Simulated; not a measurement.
The gradient vanishes at this geometry of BeH2.

```xyz
3

Be     0.0000     0.0000     0.0000
H      1.3385     0.0000     0.0000
H     -1.3385     0.0000     0.0000
```
Charge 0, spin multiplicity 1.

### Question
Is this stationary point a minimum or a saddle point for CCSD(T)/cc-pVDZ, restricted, no frozen orbitals? Give the evidence from the Hessian.

### Answer
Minimum. Modes (cm⁻¹): 723, 723, 2033, 2250.
